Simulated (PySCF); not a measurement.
Al(AsMe3)F3, C3H9AlAsF3.
Bonds: Al1–As2, Al1–F15, Al1–F16, Al1–F17, As2–C3, As2–C4, As2–C5. Hydrogens: H6, H7, H8 on C3; H9, H10, H11 on C4; H12, H13, H14 on C5.

Computed by this run: PBE0-D3(BJ)/def2-SVP geometry optimisation, gas phase in PySCF 2.14.0; density fitting, grid level 1; the optimiser is geomeTRIC in internal coordinates, started from a GFN2-xTB structure with every atom displaced at random (about 0.03 Å).

Step 0: E = -78812.6883 eV
```
atom  x, y, z in Å  |  force x, y, z in eV/Å
Al1     0.0887   -0.0439   -2.5427   -3.015   4.267   0.610
As2    -0.0116   -0.0229   -0.0825    1.271   0.121   0.496
C3      0.6504    1.5730    0.7963    4.152  -1.458   0.396
C4     -1.6464   -0.1770    0.7695   -4.233  -0.388   1.044
C5      1.0035   -1.4525    0.7835   -2.732   2.009   2.818
H6      0.6426    1.4876    1.8989   -0.207  -0.190  -0.217
H7      0.1650    2.4471    0.5147   -1.424   1.840  -0.861
H8      1.7957    1.7475    0.5126   -2.265  -0.469   0.423
H9     -2.3908    0.6578    0.5245    1.101  -0.785  -0.129
H10    -2.2199   -1.1242    0.4931    0.824   0.894  -0.009
H11    -1.6790   -0.1851    1.8921    0.745   0.017  -0.622
H12     0.6515   -2.3991    0.5110   -0.764  -1.793  -0.747
H13     1.9781   -1.3302    0.5061    3.250   0.243  -0.734
H14     0.8686   -1.3432    1.9197    0.347  -0.095  -1.444
F15     1.6510    0.0089   -2.8094    3.006  -0.005  -0.616
F16    -0.7913    1.4975   -2.7657    1.212  -2.025   0.248
F17    -0.7848   -1.3420   -2.8614   -1.267  -2.183  -0.658
```

Step 1: E = -78813.7078 eV
```
atom  x, y, z in Å  |  force x, y, z in eV/Å
Al1     0.0707   -0.0147   -2.5390   -0.977   1.331   0.254
As2    -0.0128   -0.0134   -0.0358    0.162  -0.200   0.143
C3      0.6970    1.5631    0.8069    0.271   0.249   0.095
C4     -1.7338   -0.1805    0.7990   -0.856  -0.104   0.265
C5      1.0143   -1.4228    0.8132   -0.210   0.119   0.031
H6      0.6690    1.4708    1.9024   -0.165   0.010  -0.011
H7      0.1524    2.4589    0.4756   -0.095  -0.090   0.031
H8      1.7466    1.6945    0.5159    0.082  -0.057  -0.135
H9     -2.4056    0.6434    0.5144    0.208   0.109  -0.168
H10    -2.2533   -1.1015    0.4924    0.228  -0.055  -0.147
H11    -1.6948   -0.1871    1.9002    0.320   0.019  -0.050
H12     0.6218   -2.4001    0.4997    0.090   0.006  -0.078
H13     2.0684   -1.3194    0.5233   -0.008  -0.085  -0.033
H14     0.9108   -1.3304    1.9009    0.078  -0.019   0.117
F15     1.6851    0.0340   -2.8460    0.791  -0.116  -0.150
F16    -0.7478    1.4580   -2.7538    0.308  -0.500   0.038
F17    -0.8166   -1.3535   -2.9093   -0.225  -0.619  -0.201
```

Step 2: E = -78813.7800 eV
```
atom  x, y, z in Å  |  force x, y, z in eV/Å
Al1     0.0494    0.0111   -2.5295   -0.210   0.105   0.183
As2    -0.0132   -0.0136   -0.0172    0.204  -0.149   0.018
C3      0.7066    1.5747    0.8106   -0.058   0.121  -0.020
C4     -1.7499   -0.1843    0.7978   -0.196   0.005   0.073
C5      1.0080   -1.4259    0.8283   -0.004  -0.016  -0.053
H6      0.6581    1.4938    1.9056   -0.035   0.024   0.003
H7      0.1358    2.4517    0.4660    0.036  -0.087   0.042
H8      1.7517    1.6990    0.5009    0.056  -0.010  -0.044
H9     -2.3847    0.6558    0.4859    0.020   0.046  -0.035
H10    -2.2305   -1.1132    0.4633    0.047  -0.043  -0.045
H11    -1.6688   -0.1904    1.8943    0.038   0.005  -0.003
H12     0.6186   -2.4012    0.4977    0.060   0.064   0.000
H13     2.0637   -1.3349    0.5257   -0.118  -0.038   0.002
H14     0.9274   -1.3505    1.9210    0.017  -0.007   0.044
F15     1.6857    0.0201   -2.8339    0.171  -0.056  -0.041
F16    -0.7560    1.4571   -2.7396   -0.046   0.191  -0.065
F17    -0.8303   -1.3498   -2.9165    0.019  -0.155  -0.059
```

Question: Estimate the geometry and energy of step 3. (The exact step hangs on the optimiser's Hessian estimate; all steps are aligned on step 2, rigid shifts and turns removed.)

Answer: E = -78813.7911 eV, largest force 0.110 eV/Å
```
atom  x, y, z in Å  |  force x, y, z in eV/Å
Al1     0.0374    0.0239   -2.5177   -0.088   0.026   0.050
As2    -0.0082   -0.0201   -0.0062    0.090  -0.060   0.021
C3      0.7097    1.5798    0.8070   -0.044   0.014  -0.042
C4     -1.7565   -0.1875    0.7987    0.027   0.018  -0.035
C5      1.0077   -1.4334    0.8380    0.026  -0.020  -0.019
H6      0.6564    1.5150    1.9027    0.010   0.010   0.004
H7      0.1300    2.4446    0.4526    0.026  -0.025   0.005
H8      1.7539    1.7021    0.4874   -0.004   0.002   0.009
H9     -2.3787    0.6573    0.4728   -0.012  -0.005   0.008
H10    -2.2195   -1.1212    0.4517   -0.010  -0.004   0.004
H11    -1.6713   -0.1927    1.8943   -0.032   0.000   0.006
H12     0.6200   -2.4063    0.5032    0.006   0.022   0.006
H13     2.0596   -1.3490    0.5265   -0.050  -0.008   0.001
H14     0.9385   -1.3632    1.9330   -0.003   0.001  -0.009
F15     1.6800    0.0180   -2.8262   -0.012  -0.025   0.007
F16    -0.7567    1.4797   -2.7392    0.008   0.044  -0.013
F17    -0.8310   -1.3475   -2.9182    0.063   0.012  -0.002
```

The energy changes by -0.0111 eV. The first-order estimate −F·Δx gives -0.0172 eV and the mean of the old and new forces, exact on a quadratic surface, -0.0105 eV. The step makes an angle of 63° with the force vector and moves no atom by more than 0.023 Å.

What follows is the cost of the whole optimisation. Hardware: one thread of an Intel Xeon at 2.70 GHz, no GPU, shared host. Cost: 6.2 min wall, 0.79 GiB resident at most.
